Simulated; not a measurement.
C$_{2}$H$_{5}$NOSSi, SMILES `C#C[Si](N)(O)S`. Charge 0, multiplicity 1.

```xyz
11

C     0.679   -1.629    1.854
C     0.441   -0.853    0.962
Si    0.109    0.299   -0.416
N    -1.125    1.339    0.086
O     1.487    1.091   -0.815
S    -0.486   -0.744   -2.175
H     0.886   -2.316    2.643
H    -1.611    1.921   -0.575
H    -1.142    1.714    1.020
H     2.260    0.560   -1.019
H    -1.499   -1.383   -1.566
```

(1) List the harmonic frequencies (cm⁻¹, unscaled) at PBE0-D4/def2-TZVP. (Best estimate.)

(2) Is this a minimum?

(3) Give the ideal-gas thermochemistry at 298.15 K and 1 bar (rigid rotor, harmonic oscillator; point group C1, symmetry number 1).

(4) And at 400, 500, 600, 800 and 1000 K?

Answers

(1) The program gave: 95, 106, 160, 191, 237, 252, 283, 339, 355, 359, 401, 510, 625, 730, 733, 739, 822, 844, 868, 972, 1571, 2164, 2714, 3465, 3611, 3712, 3913.

(2) Yes, all 27 modes are real.

(3) Zero-point energy 184.0 kJ/mol; H(298) − E = 210.7 kJ/mol; entropy 385.4 J/(mol·K), of which translation 168.5, rotation 117.9, vibration 99.0; G(298) − E = 95.9 kJ/mol. Modes under 100 cm⁻¹ are hindered rotations or soft bends, so the harmonic entropy is rough.

(4) 
```csv
T (K),H − E (kJ/mol),S (J/mol/K),G − E (kJ/mol)
400,226.2,429.8,54.3
500,243.0,467.2,9.4
600,260.9,499.8,-39.0
800,299.1,554.6,-144.6
1000,339.7,599.9,-260.2
```

Wall times of runs on this molecule (11 atoms): PBE0-D4/def2-TZVP relaxation, 53 s; PBE0-D4/def2-TZVP vibrational analysis, 3.8 min. They ran on 4 threads of Arm Neoverse V1. The hosts were shared with other jobs. The program was a development build.
